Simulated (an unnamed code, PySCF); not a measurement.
Al(H)3(HNMe2) (C₂H₁₀AlN), SMILES CNC.[AlH3] (of its parts, which are bonded in the computed structure), neutral, multiplicity 1.

Geometry optimised at PBE0-D3(BJ)/def2-SVP. The structure was generated by enumeration; whether it is a known compound was not checked.

Vertical ionisation energy (IE) and electron affinity (EA) in eV. Rows of orbital energies are one-electron estimates. Where ΔSCF, EOM or ADC give a negative EA the extra electron is unbound and the value depends on the basis.

```csv
level,IE,EA
"−ε(HOMO), −ε(LUMO), r2SCAN/def2-TZVP (PySCF)",6.42,0.16
"−ε(HOMO), −ε(LUMO), PBE/def2-TZVP (PySCF)",6.11,0.69
"ΔSCF, CAM-B3LYP/def2-SVPD (unnamed code), final states of multiplicity 2 and 2",9.83,-1.20
"ΔSCF, PBE/def2-SVPD (unnamed code), final states of multiplicity 2 and 2",9.31,-0.91
```

### Question
What vertical singlet–triplet gap does ΔSCF give with CAM-B3LYP/def2-SVPD (unnamed code) and with PBE/def2-SVPD (unnamed code)? (An estimate is asked for; the answer gives what the named calculation found.)

### Answer
6.50 and 5.69 eV (triplet above singlet where positive).
